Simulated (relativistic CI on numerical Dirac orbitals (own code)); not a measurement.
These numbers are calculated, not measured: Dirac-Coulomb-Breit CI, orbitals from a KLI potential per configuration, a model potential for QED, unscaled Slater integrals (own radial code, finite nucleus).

Configuration list (outside the closed core [Ne]): 3s2, 3s.3p, 3p2, 3s.3d, 3d2, 3p.3d, 3p.4s, 3s.4s, 3d.4s, 3s.4p, 3s.4d, 3s.4f, 3s.5s, 3s.5p, 4s2, 3s.5d, 3s.5f, 3s.5g, 3s.6s, 3s.6p, 3s.6d. Levels of other configurations are missing.

At this charge energies of transitions that change n are usually good to better than 1 %, and those within a shell (Δn = 0) to a few per cent.

Outline of the computed level scheme of Sg XCV. Lowest level of each configuration: 3s2 1S_0 at 0.00 eV; 3s.3p 3P°_0 at 255.97 eV; 3p2 3P_0 at 604.58 eV; 3s.3d 3D_1 at 2835.67 eV; 3p.3d 3F°_2 at 3106.63 eV; 3d2 3F_2 at 5694.71 eV; 3s.4s 3S_1 at 8068.48 eV; 3s.4p 3P°_0 at 8199.43 eV; 3p.4s 3P°_0 at 8368.77 eV.

Some strong electric-dipole decays among the lowest 43 levels: 3s.4s 1S_0 → 3s.3p 1P°_1 (3.6e+14 s⁻¹); 3p.4s 3P°_0 → 3p2 3P_1 (3.5e+14 s⁻¹); 3s.4s 3S_1 → 3s.3p 3P°_2 (3.1e+14 s⁻¹); 3s.4p 3P°_1 → 3s2 1S_0 (2.7e+14 s⁻¹); 3p.4s 3P°_1 → 3p2 1D_2 (1.8e+14 s⁻¹); 3p2 1S_0 → 3s.3p 1P°_1 (1.5e+14 s⁻¹); 3s.3d 3D_2 → 3s.3p 3P°_1 (1.3e+14 s⁻¹); 3p.3d 3F°_3 → 3s.3d 3D_2 (1.2e+14 s⁻¹).

LS names give the leading component of a level, which can be under half, so a name can repeat, a term be missing and a line seem to break the LS rules.

The run behind this took 1.1 s (wall time) on one thread (processor not recorded).
